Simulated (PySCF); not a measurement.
Members of one series of related molecules.

All values: wB97X-D/def2-SVPD (PySCF) at PBE0-D3(BJ)/def2-SVP geometries, gas phase, one conformer each. Core orbitals are frozen in the response; Δα² is half the sum of the squared differences of the principal polarisabilities. The calculation is non-relativistic, for germanium too.

Question: Rank by polarisability anisotropy Δα, highest first.
A. `[CH3:1][O:2][SiH2:3][O:4][CH2:5][O:6][GeH3:7]` with C1–O2–Si3–O4 64°, O2–Si3–O4–C5 69°, Si3–O4–C5–O6 82°, O4–C5–O6–Ge7 50°
B. `[CH3:1][O:2][SiH2:3][O:4][CH2:5][C:6]([CH3:7])([CH3:8])[CH3:9]` with C1–O2–Si3–O4 -68°, O2–Si3–O4–C5 -94°, Si3–O4–C5–C6 95°
C. `[CH3:1][O:2][SiH2:3][O:4][CH2:5][CH2:6][C:7]#[N:8]` with C1–O2–Si3–O4 -87°, O2–Si3–O4–C5 66°, Si3–O4–C5–C6 176°, O4–C5–C6–C7 180°

Answer: C (4.05 Å³), A (3.52 Å³), B (2.78 Å³).

Question: Rank by HOMO–LUMO gap, highest first.
A. `CO[SiH2]OCC(C)(C)C`
B. `CO[SiH2]OCCC#N`
C. `CO[SiH2]OC[O][GeH3]`

Answer: B (12.32 eV), A (12.02 eV), C (11.66 eV).

Question: Rank by vertical ionisation energy (ΔSCF), lowest first.
A. `CO[SiH2]OC[O][GeH3]`
B. `CO[SiH2]OCCC#N`
C. `CO[SiH2]OCCO`

Answer: C (9.93 eV), A (10.12 eV), B (10.72 eV).

All values together:

```tsv
SMILES	formula	μ (D)	HOMO (eV)	LUMO (eV)	α (Å³)	Δα (Å³)	electrons	α per electron (Å³)	ΔSCF removal energy (eV)
CO[SiH2]OCC(C)(C)C	C6H16O2Si	0.59	-9.86	2.16	15.69	2.78	82	0.191	9.92
CO[SiH2]OCCO	C3H10O3Si	1.44	-9.60	2.04	11.14	2.68	66	0.169	9.93
CO[SiH2]OC[O][GeH3]	C2H10GeO3Si	1.34	-9.92	1.74	13.50	3.52	92	0.147	10.12
CO[SiH2]OCCC#N	C4H9NO2Si	3.17	-10.51	1.81	12.51	4.05	70	0.179	10.72
```

Conformers: `[CH3:1][O:2][SiH2:3][O:4][CH2:5][C:6]([CH3:7])([CH3:8])[CH3:9]` with C1–O2–Si3–O4 -68°, O2–Si3–O4–C5 -94°, Si3–O4–C5–C6 95°; `[CH3:1][O:2][SiH2:3][O:4][CH2:5][CH2:6][OH:7]` with C1–O2–Si3–O4 156°, O2–Si3–O4–C5 76°, Si3–O4–C5–C6 -66°, O4–C5–C6–O7 67°, C5–C6–O7–H -82°; `[CH3:1][O:2][SiH2:3][O:4][CH2:5][O:6][GeH3:7]` with C1–O2–Si3–O4 64°, O2–Si3–O4–C5 69°, Si3–O4–C5–O6 82°, O4–C5–O6–Ge7 50°; `[CH3:1][O:2][SiH2:3][O:4][CH2:5][CH2:6][C:7]#[N:8]` with C1–O2–Si3–O4 -87°, O2–Si3–O4–C5 66°, Si3–O4–C5–C6 176°, O4–C5–C6–C7 180°.

Run times: 4 timed runs behind this (TDDFT wB97X-D/def2-SVPD; inputs of 17 to 25 atoms) took 5.2 to 23 min of wall time each, on one thread of various Arm Neoverse processors. The hosts were shared with other jobs.
